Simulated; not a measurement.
Calculated with an electronic-structure code (gas phase, PBE0-D4/def2-TZVP geometries, no zero-point term in ΔE). CCSD(T)/CBS is the MP2 limit (def2-TZVPP, def2-QZVPP) plus CCSD(T) − MP2 in def2-TZVPP, frozen cores. This one scheme is used for every species. Functionals use def2-TZVPP. B3LYP here is the variant with VWN-RPA as its local correlation; programs differ in this. For Ge outer-core shells are correlated without core-valence functions, which leaves a few kJ/mol of doubt a bond. Scalar relativity is left out up to krypton.

`[SiH3][SiH]1[CH2][GeH2]1` → `[CH2]1[SiH2][GeH2]1` + `[SiH2]`  (silylene loss)

Q: Is it downhill or uphill in electronic energy at CCSD(T)/CBS, and by how much? (Best estimate.)

A: Computed: Uphill: ΔE = +60.0 kcal/mol.

Q: What do these levels give: PBE-D4, PBE0-D4, r2SCAN, PBE0, B3LYP, HF/def2-TZVPP, MP2/def2-TZVPP, CCSD/def2-TZVPP, CCSD(T)/def2-TZVPP, MP2/def2-QZVPP, HF/CBS(def2), CCSD/CBS(def2)? (An estimate is asked.)

A: Computed: PBE-D4 63.3, PBE0-D4 64.5, r2SCAN 64.9, PBE0 62.6, B3LYP 55.4, HF/def2-TZVPP 52.6, MP2/def2-TZVPP 62.3, CCSD/def2-TZVPP 56.7, CCSD(T)/def2-TZVPP 58.3, MP2/def2-QZVPP 63.3, HF/CBS(def2) 52.7, CCSD/CBS(def2) 58.4 kcal/mol.

Largest T1 diagnostic among the species: 0.014.

In def2-TZVPP, CCSD(T) changes the Hartree–Fock value by +5.6 kcal/mol (the triples alone add +1.6 kcal/mol) and MP2 changes it by +9.7 kcal/mol. The D4 term adds +3.4 kcal/mol with B3LYP and +1.9 kcal/mol with PBE0; it sums over pairs of atoms, weighted by their polarisabilities, and B3LYP, whose exchange is more repulsive, gets the larger term.

Wall-clock times of runs on species here (3 to 12 atoms): CCSD(T)/def2-QZVPP single point, 2.1 s on 2 threads; PBE0-D4/def2-TZVPP single point (3 runs), 0.25 to 4.5 s each on 2 to 4 threads; PBE0-D4/def2-TZVP relaxation (3 runs), 1.3 to 30 s each on 2 to 4 threads; CCSD(T)/def2-TZVPP single point (3 runs), 0.35 s to 3.9 min each on 2 to 4 threads. The processor was Arm Neoverse V2 (where recorded). Some hosts were shared, so the times are rough. The program was a development build.
